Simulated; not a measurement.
PBE against PBE0 for FH5OSi2 (SMILES O[SiH2][SiH2]F), multiplicity 1. Each level is taken at its own relaxed geometries (where no basis is named, def2-TZVP; correlated levels with the program's default frozen cores; DFT functionals carry a dispersion term only where D3 is named).

The structure compared is the lowest at PBE0 among those that both levels reach and that pass the checks made (modes over 15 cm⁻¹, clear bonding, no singlet with degenerate open orbitals and, where defined, T1 under 0.022 for singlets or 0.03 for open shells and <S²> within 0.1 of the pure value). Its geometry at PBE0:

```xyz
9

O     -1.9147     0.7539     0.2711
Si    -0.9070    -0.4799    -0.1676
Si     1.3589     0.1593    -0.1558
F      1.7586     0.6372     1.3308
H     -1.8021     1.1317     1.1445
H     -1.2999    -0.8566    -1.5490
H     -1.0766    -1.6668     0.7202
H      2.2478    -0.9764    -0.5224
H      1.6350     1.2975    -1.0718
```
Charge 0, spin multiplicity 1.

| quantity | PBE | PBE0 | MP2 | PBE − PBE0 |
|---|---|---|---|---|
| lost Si–H; formed O–H (bonds: 1 F–Si, 2 H–O, 3 H–Si, 1 O–Si, 1 Si–Si) (C1) above O[SiH2][SiH2]F (C1) (kcal/mol) | 48.3 | 51.8 | 56.6 | -3.5 |
| O[SiH2][SiH2]F (C1) above O[SiH2][SiH2]F (C1) [another conformation or arrangement] (kcal/mol) | 0.3 | 0.3 | 0.4 | 0.0 |
| mean F–Si bond (Å) | 1.632 | 1.612 | 1.616 | +0.020 |
| mean O–H bond (Å) | 0.970 | 0.958 | 0.963 | +0.011 |
| mean O–Si bond (Å) | 1.671 | 1.652 | 1.659 | +0.019 |
| mean Si–H bond (Å) | 1.498 | 1.488 | 1.479 | +0.010 |
| mean Si–Si bond (Å) | 2.364 | 2.354 | 2.358 | +0.010 |
| highest mode (cm⁻¹) | 3761 | 3922 | 3873 | -161 |
| harmonic zero-point energy (kcal/mol) | 30.95 | 32.06 | 32.71 | -1.11 |

Energy differences are electronic, without zero-point terms. The ab initio and DFT runs are restricted. MP2 started from a stationary point reached with PBE0/def2-TZVP. Only some starts were tried; other isomers or loose complexes may lie lower. Modes are matched by rank, not by symmetry. 

PBE0 is itself an approximate functional, so these are differences between two approximations. Differences are taken before rounding.
Bonds are judged by distance (1.2 times the sum of covalent radii, 1.32 for bridging hydrogen, 1.5 where pieces are held stiffly; atoms across a flat four-ring of two O, N, S or halogen bridges, and doubly bridged s-block atoms, are not joined).
